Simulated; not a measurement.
HClOSi, SMILES `O[Si]Cl` (charge 0, multiplicity 3).

Cartesian coordinates (Å):
```xyz
4

O     -1.0272     0.0717     0.3517
Si     0.3774     0.7194    -0.2210
Cl     2.1395    -0.2807     0.1272
H     -1.4897    -0.5104    -0.2579
```
Charge 0, spin multiplicity 3.

Q: Give the CASSCF energy and the corrected energy for frozen-core SC-NEVPT2@CASSCF(2e,2o)/cc-pVTZ // PBE0-D3(BJ)/def2-TZVP run with an electronic-structure code.

A: 
```json
{
 "CASSCF energy": "-823.9449 Ha",
 "corrected_energy": "-824.4457 Ha"
}
```
